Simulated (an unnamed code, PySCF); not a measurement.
C3H8STe (SMILES CC[Te]SC), singlet, geometry from GFN2-xTB (all electrons, no relativity), with bond 8-3 at 2.4 times its length. Base run: CASSCF(2,3)/STO-3G (PySCF).

The PySCF input:
```python
from pyscf import gto, scf, mcscf
import numpy

mol = gto.Mole()
mol.atom = '''
    Te   -0.149532   -0.080216    0.865480
    C    -0.517990   -1.890008   -0.311652
    C    -1.081049   -1.605506   -1.686236
    H    -1.211152   -2.474958    0.286548
    H     0.420551   -2.432675   -0.386750
    H    -0.374406   -1.020264   -2.271616
    H    -2.021892   -1.061227   -1.621697
    H    -1.515526   -3.847845   -2.959160
    S     1.295299    0.952082   -0.725818
    C     0.186745    2.085700   -1.627738
    H    -0.615799    1.529546   -2.100310
    H     0.799647    2.566628   -2.382941
    H    -0.210205    2.829593   -0.944749
'''
mol.basis = 'sto-3g'
mol.charge = 0
mol.spin = 0
mol.verbose = 4
mol.build()

mf = scf.RHF(mol)
mf.kernel()
mc = mcscf.CASSCF(mf, 3, 2)
mc.fix_spin_(ss=0.0)
mc.kernel()
occ = numpy.linalg.eigvalsh(mc.fcisolver.make_rdm1(mc.ci, mc.ncas, mc.nelecas))[::-1]
ss = mc.fcisolver.spin_square(mc.ci, mc.ncas, mc.nelecas)[0]
print('natural occupations', occ.round(4), ' <S^2>', round(ss, 4))
```

Programs used: unnamed code, PySCF; a row that names a program was run with it.

The base run was repeated with changes; each row names its change, and settings that it needs were set with it.

| change | ΔE vs base (mEh) | natural occupations | <S^2> of the state | outcome |
|---|---|---|---|---|
| base | 0.000 | 1.30 0.70 0.00 | 0.00 | converged |
| correction = SC-NEVPT2 | -186.0 | 1.30 0.70 0.00 | 0.00 | converged |
| active space = 2 electrons, 2 orbitals | 0.000 | 1.30 0.70 | 0.00 | converged |
| conv_tol = 1e-5 | 0.000 | 1.30 0.70 0.00 | 0.00 | converged |
| active space = 4 electrons, 4 orbitals | -15.329 | 1.96 1.30 0.70 0.04 | 0.00 | converged |
| active space = 8 electrons, 8 orbitals | - | - | - | not converged |
| code = unnamed | 0.021 | - | - | converged |
| orbitals = fixed (CASCI); correction = SC-NEVPT2 | -189.8 | 1.40 0.60 0.00 | 0.00 | converged |
| start = MP2 natural orbitals | -0.001 | 1.30 0.70 0.00 | 0.00 | converged |
| active space = 6 electrons, 6 orbitals | - | - | - | not converged |
| orbitals = fixed (CASCI) | 45.753 | 1.40 0.60 0.00 | 0.00 | converged |

Active orbitals are taken around the Fermi level unless the row says otherwise; CASSCF can end in different local minima, and two programs can end on different orbitals. State-averaged rows give the lowest state.
